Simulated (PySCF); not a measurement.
## Am⁸³⁺: ionisation energy

Am⁸³⁺ [Ne] 3s2 → Am⁸⁴⁺ [Ne] 3s1 [3s1/2^1, M_J = 1/2], as a difference of total energies. All numbers are calculated (PySCF 2.14, the two-component X2C-1e Hamiltonian, in an uncontracted even-tempered set (17 s from 36 bohr⁻², ratio 2.4; 15 p from 46 bohr⁻², ratio 2.4; 4 d from 150 bohr⁻², ratio 2.6; 4 f from 220 bohr⁻², ratio 2.6)). Correlated levels: 1s2 frozen; the 50 highest virtual spinors dropped. "Screened" scales the spin-orbit matrix elements by Boettger's factors to mimic the two-electron term; Breit and QED terms are absent.

| method | ionisation energy (eV) |
| --- | --- |
| GHF (spin-free) | 13023.3 |
| GMP2 (spin-free) | 13026.3 |
| GHF (screened spin-orbit) | 13020.1 |
| GMP2 (screened spin-orbit) | 13024.1 |

Problem. How much does correlation contribute at GMP2 (screened spin-orbit)?

Solution. 13024.1 − (13020.1) = 4.0 eV, measured against GHF (screened spin-orbit).

Breit and QED terms and the two-electron picture change are absent.

For comparison: 13000 ± 190 eV (theoretical estimate listed by NIST; NIST Atomic Spectra Database, ionization energies).
